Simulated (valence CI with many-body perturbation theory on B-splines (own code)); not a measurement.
Values are calculated unless marked as measured or tabulated.
# Ladder of approximations for Ds CIV

Method: configuration interaction combined with many-body perturbation theory (CI+MBPT): five valence electrons over a frozen Dirac-Fock core [He], a basis of 9 s, 9 p, 8 d, 6 f, 3 g, 1 h functions for each j, with the one-electron correlation potential Σ1, the two-electron term Σ2, the three-electron term Σ3, Breit, model QED; selected CI, second order for the rest (own B-spline code, finite nucleus).

No measured spectrum was set against this ion. As an estimate, large intervals hold to a few tenths of a per cent, small ones and those within an open d or f shell to about a per cent. Among the levels kept, up to 1700 cm⁻¹ of a level comes from second order outside the variational space, and about a tenth of that is noise between levels of different J, which matters for small intervals.

Each rung adds one term. CI alone is the Dirac-Coulomb CI over the frozen core; QED comes last and gives the full result, which names the levels. Energies are above (2s^2 2p1/2^2 2p3/2) J=3/2 on the same rung, in Ry.

Levels are named by their leading jj configuration (3d3/2^4 stands for four electrons in 3d with j = 3/2), which in mixed levels can hold well under half, so a name can repeat and another be missing. Letters in brackets count levels of one name in rising energy.

```
                       Level  CI alone    + Σ1    + Σ2    + Σ3  + Breit    Full
  (2s^2 2p1/2 2p3/2^2) J=3/2     748.5   748.5   748.5   748.5    739.2   738.9
  (2s^2 2p1/2 2p3/2^2) J=5/2     751.9   752.0   752.0   752.0    740.1   739.8
  (2s^2 2p1/2 2p3/2^2) J=1/2     756.7   756.8   756.9   756.8    748.3   748.0
  (2s 2p1/2^2 2p3/2^2) J=5/2     795.3   795.3   795.3   795.3    790.5   784.7
  (2s 2p1/2^2 2p3/2^2) J=1/2     806.9   806.9   806.8   806.8    805.0   799.2
  (2s 2p1/2^2 2p3/2^2) J=3/2     808.6   808.6   808.5   808.5    805.2   799.4
     (2s^2 2p1/2^2 3s) J=1/2    1358.2  1358.2  1358.3  1358.2   1357.0  1357.8
  (2s^2 2p1/2^2 3p1/2) J=1/2    1372.0  1372.0  1372.1  1372.0   1372.6  1371.7
        (2s^2 2p3/2^3) J=3/2    1509.9  1510.0  1510.0  1510.0   1492.5  1491.8
(2s 2p1/2 2p3/2^3) J=3/2 [a]    1547.7  1547.8  1547.8  1547.7   1535.7  1529.6
    (2s 2p1/2 2p3/2^3) J=5/2    1553.6  1553.7  1553.7  1553.6   1538.4  1532.2
(2s 2p1/2 2p3/2^3) J=3/2 [b]    1562.4  1562.5  1562.5  1562.4   1549.1  1543.0
    (2s 2p1/2 2p3/2^3) J=1/2    1561.4  1561.5  1561.4  1561.4   1549.4  1543.2
  (2s^2 2p1/2^2 3p3/2) J=3/2    1593.4  1593.4  1593.4  1593.4   1591.4  1590.5
     (2p1/2^2 2p3/2^3) J=3/2    1611.8  1611.8  1611.7  1611.6   1605.6  1594.0
  (2s^2 2p1/2^2 3d3/2) J=3/2    1604.0  1604.1  1604.1  1604.1   1602.1  1600.9
  (2s^2 2p1/2^2 3d5/2) J=5/2    1649.6  1649.7  1649.7  1649.7   1646.8  1645.7
     (2s^2 2p1/2^2 4s) J=1/2    2062.8  2062.8  2062.8  2062.8   2060.3  2059.8
  (2s^2 2p1/2^2 4p1/2) J=1/2    2068.4  2068.4  2068.4  2068.4   2066.3  2065.2
```

Question: How does the ionisation energy move along the ladder, and which term matters most?

Answer: CI alone 39117, + Σ1 39118, + Σ2 39118, + Σ3 39118, + Breit 39077, + QED 39060 eV. The largest step is Breit, -41 eV. NIST lists 39100 ± 500 eV (theoretical).

Run time: the calculation behind this took 3.2 min on one thread of Intel Xeon Platinum 8375C (Ice Lake). The host was shared with other jobs, which can slow a run.
